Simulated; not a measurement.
Valence configurations of the radon ion Rn2+. Method: scalar-relativistic Kohn-Sham, LDA (Slater exchange, Perdew-Wang correlation), spin-polarised, spherical densities, finite nucleus; open shells are filled with parallel spins first (spin-orbit coupling, left out, can overturn this in heavy ions); Fermi nuclear charge, rms radius 5.6915 fm; computed with a radial shooting solver on a logarithmic mesh with Libxc functionals. Energies are relative to [Hg] 6p4; eigenvalues in eV for spin up.

| valence | E (eV) | moment (Bohr magnetons) | e(4f) | e(5d) | e(6p) | e(6s) |
|---|---|---|---|---|---|---|
| [Hg] 6p4 | 0.000 | 2 | -237.11 | -66.336 | -25.748 | -41.329 |
| [Xe] 4f13.5 5d10 6s2 6p4.5 | 108.74 | 2 | -248.86 | -70.109 | -26.480 | -42.609 |
| [Xe] 4f14 5d10 6s1 6p5 | 15.768 | 2 | -238.92 | -68.015 | -26.476 | -42.420 |
| [Xe] 4f14 5d9 6s2 6p5 | 43.025 | 2 | -244.48 | -71.842 | -27.038 | -43.567 |
| [Xe] 4f13 5d10 6s2 6p5 | 222.51 | 2 | -260.75 | -73.921 | -27.201 | -43.873 |

NIST lists [Hg] 6p4 as the ground configuration; this level of theory agrees among the configurations tried. The energies are those of spherical high-spin densities, not of single terms.

Run times: 5 timed runs behind this needed 0.38 s of wall time each, on one thread (processor not recorded).
